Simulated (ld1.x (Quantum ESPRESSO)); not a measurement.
**cerium: TM pseudisation with PBE, fully relativistic reference atom.**

The input file (ld1.x (Quantum ESPRESSO) 7.5):

```
&input
   title='Ce', zed=58., rel=2, dft='PBE', iswitch=3,
   config='[Xe] 4f1 5d1 6s2 6p0', rel_dist='average',
   nld=7, rlderiv=3.25, eminld=-5.0, emaxld=5.0, deld=0.02
 /
 &inputp
   pseudotype=2, tm=.true., lloc=-1, rcloc=2.05,
   nlcc=.false.,
   file_pseudopw='Ce.UPF', file_wfcaegen='ae.wfc', file_wfcncgen='nc.wfc', file_beta='beta', file_chi='chi'
 /
4
5S  1  0   2.00   0.00  2.70  2.70  0.0
5P  2  1   6.00   0.00  3.00  3.00  0.0
5D  3  2   1.00   0.00  2.65  2.65  0.0
4F  4  3   1.00   0.00  1.45  1.45  0.0
 &test
   configts(1)='4f1 5s2 5p6 5d1 6s2 6p0'
 /
```

Command:

```bash
ld1.x < Ce.in > Ce.out
```

Resulting log (shortened: banner, matrices, multipoles, cross overlaps and the repeated all-electron block are left out):

```
[... start of the log left out ...]

      Wfc   5D  rcut= 2.624  Using Troullier-Martins method

      Wfc   4F  rcut= 1.440  Using Troullier-Martins method

      Wfc   4F  rcut= 1.440  Using Troullier-Martins method

     ------------------- End of pseudopotential generation -------------------

     Computing logarithmic derivative in   3.26522

       Warning: n=4, l=3 expected 0 nodes, found 1
       Setting wfc to zero for this iteration
       (This warning will only be printed once per wavefunction)

       Warning: n=1, l=0 expected 0 nodes, found 1
       Setting wfc to zero for this iteration
       (This warning will only be printed once per wavefunction)

       Warning: n=2, l=1 expected 0 nodes, found 1
       Setting wfc to zero for this iteration
       (This warning will only be printed once per wavefunction)

       Warning: n=2, l=0 expected 1 nodes, found 2
       Setting wfc to zero for this iteration
       (This warning will only be printed once per wavefunction)

     [... 2 repeated lines left out ...]
       (This warning will only be printed once per wavefunction)

 %%%%%%%%%%%%%%%%%%%%%%%%%%%%%%%%%%%%%%%%%%%%%%%%%%%%%%%%%%%%%%%%%%%%%%%%%%%%%%
     Error in routine run_pseudo (1):
     Errors in PS-KS equation
 %%%%%%%%%%%%%%%%%%%%%%%%%%%%%%%%%%%%%%%%%%%%%%%%%%%%%%%%%%%%%%%%%%%%%%%%%%%%%%

     stopping ...
```

The run stopped because the pseudo-atom solver did not find the valence states with the expected number of nodes, which is the usual sign of a ghost state.

The run took about 1.6 s on one core of a shared server CPU.
